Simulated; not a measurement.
Reactions of `[AlH2][B]1CC1`.

Isolated molecules relaxed with PBE0-D4/def2-TZVP; ΔE leaves out vibrations. CCSD(T)/CBS is the MP2 limit (def2-TZVPP, def2-QZVPP) plus CCSD(T) − MP2 in def2-TZVPP, frozen cores. This one scheme is used for every species, atoms too. Double bonds are as drawn, so ΔE can hold a change between cis and trans. DFT in def2-TZVPP. Open shells (•) are unrestricted, without spin–orbit coupling. Spin–orbit coupling would lower the free atoms: a little for Al, B, C. Bonds to As, Br are less sure, by a few kJ/mol each and by 10 to 20 or more in all where they break to atoms, as the def2 sets lack core-valence functions. Scalar relativity is left out up to krypton. One conformer a species, not always the lowest. Close contacts that the SMILES don't draw, and that count in the energies: Cl···B 2.25 Å in `B[SiH2][SiH](C)Cl`; Al···Cl 2.52 Å in `C[SiH](Cl)[SiH2][AlH2]`.

```json
{"reaction": "`[AlH2][B]1CC1` + `CC[O][AlH2]` → `[AlH2][O]B1CC1` + `C[CH2][AlH2]`", "CCSD/CBS(def2) (kJ/mol)": "-195", "MP2/CBS(def2) (kJ/mol)": "-206", "PBE-D4 (kJ/mol)": "-184", "ωB97M-V (kJ/mol)": "-199", "CCSD(T)/CBS(def2) (kJ/mol)": "-195"}
{"reaction": "`[AlH2][B]1CC1` + `BC1(C)CC1` → `B[C]1([AlH2])CC1` + `CB1CC1`", "CCSD/CBS(def2) (kJ/mol)": "-47", "MP2/CBS(def2) (kJ/mol)": "-57", "PBE-D4 (kJ/mol)": "-45", "ωB97M-V (kJ/mol)": "-54", "CCSD(T)/CBS(def2) (kJ/mol)": "-48"}
{"reaction": "`[AlH2][B]1CC1` + `B[SiH2][SiH](C)Cl` → `C[SiH](Cl)[SiH2][AlH2]` + `BB1CC1`", "CCSD/CBS(def2) (kJ/mol)": "-84", "MP2/CBS(def2) (kJ/mol)": "-81", "PBE-D4 (kJ/mol)": "-89", "ωB97M-V (kJ/mol)": "-85", "CCSD(T)/CBS(def2) (kJ/mol)": "-83"}
{"reaction": "`[AlH2][B]1CC1` → Al• + B• + 2 C• + 6 H•", "CCSD/CBS(def2) (kJ/mol)": "3414", "MP2/CBS(def2) (kJ/mol)": "3495", "PBE-D4 (kJ/mol)": "3531", "ωB97M-V (kJ/mol)": "3485", "CCSD(T)/CBS(def2) (kJ/mol)": "3456"}
{"reaction": "`[AlH2][B]1CC1` + `FB([SiH3])Br` → `BrB1CC1` + `F[B]([AlH2])[SiH3]`", "CCSD/CBS(def2) (kJ/mol)": "57", "MP2/CBS(def2) (kJ/mol)": "61", "PBE-D4 (kJ/mol)": "54", "ωB97M-V (kJ/mol)": "57", "CCSD(T)/CBS(def2) (kJ/mol)": "58"}
{"reaction": "`[AlH2][B]1CC1` + `[SiH3]BOC[SiH3]` → `[SiH3]BB1CC1` + `[AlH2][O]C[SiH3]`", "CCSD/CBS(def2) (kJ/mol)": "-37", "MP2/CBS(def2) (kJ/mol)": "-45", "PBE-D4 (kJ/mol)": "-44", "ωB97M-V (kJ/mol)": "-39", "CCSD(T)/CBS(def2) (kJ/mol)": "-38"}
{"reaction": "`[AlH2][B]1CC1` + `[OH][AlH2]` → `[AlH2][O]B1CC1` + `[AlH3]`", "CCSD/CBS(def2) (kJ/mol)": "-123", "MP2/CBS(def2) (kJ/mol)": "-124", "PBE-D4 (kJ/mol)": "-113", "ωB97M-V (kJ/mol)": "-128", "CCSD(T)/CBS(def2) (kJ/mol)": "-121"}
{"reaction": "`[AlH2][B]1CC1` + H₂O → `OB1CC1` + `[AlH3]`", "CCSD/CBS(def2) (kJ/mol)": "-115", "MP2/CBS(def2) (kJ/mol)": "-118", "PBE-D4 (kJ/mol)": "-112", "ωB97M-V (kJ/mol)": "-127", "CCSD(T)/CBS(def2) (kJ/mol)": "-114"}
{"reaction": "`[AlH2][B]1CC1` + `F/C(Br)=C\\[SiH3]` → `F/[C]([AlH2])=C\\[SiH3]` + `BrB1CC1`", "CCSD/CBS(def2) (kJ/mol)": "-146", "MP2/CBS(def2) (kJ/mol)": "-150", "PBE-D4 (kJ/mol)": "-129", "ωB97M-V (kJ/mol)": "-145", "CCSD(T)/CBS(def2) (kJ/mol)": "-145"}
{"reaction": "`[AlH2][B]1CC1` + `C[AsH]C` → `C[AsH]B1CC1` + `[CH3][AlH2]`", "CCSD/CBS(def2) (kJ/mol)": "-55", "MP2/CBS(def2) (kJ/mol)": "-64", "PBE-D4 (kJ/mol)": "-54", "ωB97M-V (kJ/mol)": "-57", "CCSD(T)/CBS(def2) (kJ/mol)": "-56"}
```

Largest T1 diagnostic: 0.018, for Al•.

Wall times of runs on species here (3 to 14 atoms): PBE-D4/def2-TZVPP single point (25 runs), 0.25 to 4.2 s each on 2 to 4 threads, plus one NVIDIA H100 GPU for one of the runs; B97M-V/def2-TZVPP single point (16 runs), 0.55 to 16 s each on 2 to 4 threads; wB97M-V/def2-TZVPP single point (25 runs), 0.55 to 20 s each on 2 to 4 threads, plus one NVIDIA H100 GPU for one of the runs; MP2/def2-QZVPP single point (21 runs), 6.5 to 46 s each on 2 to 4 threads, plus one NVIDIA H100 GPU for one of the runs; PBE0-D4/def2-TZVP relaxation (25 runs), 0.8 to 95 s each on 2 to 4 threads, plus one NVIDIA H100 GPU for one of the runs; PBE0-D4/def2-TZVP vibrational analysis (16 runs), 0.8 s to 3.6 min each on 2 to 4 threads. They ran on various AMD EPYC, Arm Neoverse and Intel Xeon processors (where recorded). Some hosts and some GPUs were shared, and the program was a development build.
